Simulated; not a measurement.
Species: neutral moscovium. Configuration: [Rn] 5f14 6d9.5 7s2 7p3 7d0.5 (fractional occupations, a model configuration).

Method: scalar-relativistic Kohn-Sham, LDA (Slater exchange, Perdew-Wang correlation), spin-polarised, spherical densities, finite nucleus; open shells are filled with parallel spins first (spin-orbit coupling, left out, can overturn this in heavy ions); Fermi nuclear charge, rms radius 6.1 fm (estimated from 0.836 A^(1/3) + 0.57 fm); computed with a radial shooting solver on a logarithmic mesh with Libxc functionals.

Energy parts (hartree):
| part | energy |
|---|---|
| total | -50402.1949 |
| kinetic | 68361.2957 |
| electron-nucleus | -135802.9291 |
| Hartree | 17734.2835 |
| exchange-correlation | -694.8450 |

Orbitals (lengths in bohr, moments of r in powers of bohr; r(max) is where P^2 peaks):
| orbital | occ. | eigenvalue (hartree) | <r> | r(max) |
|---|---|---|---|---|
| 1s up | 1 | -7596.347 | 0.009307 | 0.004883 |
| 1s down | 1 | -7596.346 | 0.009307 | 0.004883 |
| 2s up | 1 | -1567.990 | 0.03913 | 0.03249 |
| 2s down | 1 | -1567.989 | 0.03913 | 0.03249 |
| 2p up | 3 | -1154.590 | 0.04013 | 0.03071 |
| 2p down | 3 | -1154.589 | 0.04013 | 0.03071 |
| 3s up | 1 | -423.3328 | 0.1026 | 0.09464 |
| 3s down | 1 | -423.3316 | 0.1026 | 0.09464 |
| 3p up | 3 | -313.4983 | 0.1132 | 0.1042 |
| 3p down | 3 | -313.4972 | 0.1132 | 0.1042 |
| 3d up | 5 | -250.4963 | 0.1048 | 0.08664 |
| 3d down | 5 | -250.4950 | 0.1048 | 0.08664 |
| 4s up | 1 | -122.8398 | 0.2187 | 0.2101 |
| 4s down | 1 | -122.8382 | 0.2187 | 0.2101 |
| 4p up | 3 | -87.34554 | 0.2480 | 0.2378 |
| 4p down | 3 | -87.34392 | 0.2480 | 0.2378 |
| 4d up | 5 | -63.42399 | 0.2563 | 0.2408 |
| 4d down | 5 | -63.42223 | 0.2563 | 0.2408 |
| 4f up | 7 | -41.70925 | 0.2425 | 0.2022 |
| 4f down | 7 | -41.70758 | 0.2425 | 0.2022 |
| 5s up | 1 | -33.02351 | 0.4290 | 0.4169 |
| 5s down | 1 | -33.02042 | 0.4290 | 0.4169 |
| 5p up | 3 | -21.08597 | 0.5004 | 0.4818 |
| 5p down | 3 | -21.08287 | 0.5004 | 0.4818 |
| 5d up | 5 | -12.27216 | 0.5624 | 0.5291 |
| 5d down | 5 | -12.26855 | 0.5623 | 0.5291 |
| 5f up | 7 | -4.27861 | 0.6558 | 0.5771 |
| 5f down | 7 | -4.27346 | 0.6555 | 0.5770 |
| 6s up | 1 | -6.66286 | 0.8609 | 0.8166 |
| 6s down | 1 | -6.65354 | 0.8606 | 0.8164 |
| 6p up | 3 | -3.32349 | 1.075 | 0.9929 |
| 6p down | 3 | -3.30996 | 1.073 | 0.9926 |
| 6d up | 5 | -0.95157 | 1.459 | 1.249 |
| 6d down | 4.5 | -0.92719 | 1.447 | 1.246 |
| 7s up | 1 | -0.81738 | 2.027 | 1.797 |
| 7s down | 1 | -0.77258 | 2.006 | 1.784 |
| 7p up | 3 | -0.26253 | 3.032 | 2.555 |
| 7p down | 0 | -0.20459 | 3.098 | 2.537 |
| 7d up | 0.5 | -0.01690 | 10.20 | 7.743 |
| 7d down | 0 | -0.00824 | 14.59 | 12.93 |

The highest occupied level is 7d up at -0.460 eV. The configuration is held as typed, so some empty levels lie below it. Spin moment in Bohr magnetons: 4. The spin density at the nucleus is -149.7 e/bohr^3 (1s -5.3, 2s -0.5, 3s 1.9, 4s 1.0, 5s -0.3, 6s -25.3, 7s -121.1). The density falls to 0.001 e/bohr^3 at r = 4.80 bohr.

Run on one thread of a shared host, so times are rough (Arm Neoverse N1): 0.59 s of CPU time, 0.59 s wall, 17 iterations on 2440 mesh points.
